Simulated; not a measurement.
The numbers below are computed, except where a source is named.
Species: Es72+. Configuration: [Ar] 3d9 (the NIST ground configuration).

Code: a radial shooting solver on a logarithmic mesh with Libxc functionals. Model: scalar-relativistic Kohn-Sham, r2SCAN, spin-polarised, spherical densities, finite nucleus; open shells are filled with parallel spins first (spin-orbit coupling, left out, can overturn this in heavy ions); meta-GGA in the generalised Kohn-Sham scheme; Fermi nuclear charge, rms radius 5.85 fm (estimated from 0.836 A^(1/3) + 0.57 fm).

Energy parts (eV):
| part | energy |
|---|---|
| total | -779422.39 |
| kinetic | 972712.79 |
| electron-nucleus | -1845933.67 |
| Hartree | 103089.46 |
| exchange-correlation | -9290.98 |

Orbitals (lengths in bohr, moments of r in powers of bohr; r(90%) holds 90 % of the orbital's charge):
orbital,occ.,eigenvalue (eV),<r^2>,r(90%)
1s up,1,-144302.8,0.0002113,0.0228
1s down,1,-144302.7,0.0002113,0.0228
2s up,1,-31867.34,0.003106,0.0800
2s down,1,-31859.73,0.003104,0.0799
2p up,3,-26709.04,0.002891,0.0795
2p down,3,-26702.35,0.002890,0.0795
3s up,1,-11674.86,0.01910,0.189
3s down,1,-11665.85,0.01911,0.189
3p up,3,-10234.45,0.02073,0.199
3p down,3,-10225.79,0.02074,0.199
3d up,5,-9193.161,0.01703,0.186
3d down,4,-9181.924,0.01705,0.186

The highest occupied level is 3d down at -9181.9 eV. The spin density at the nucleus is -97.7 e/bohr^3 (1s -10.0, 2s -364.9, 3s 277.2). The electron density at the nucleus is 1.244e+07 e/bohr^3 (large components only).

Cost: the run behind this took 0.19 s on one thread (processor not recorded).
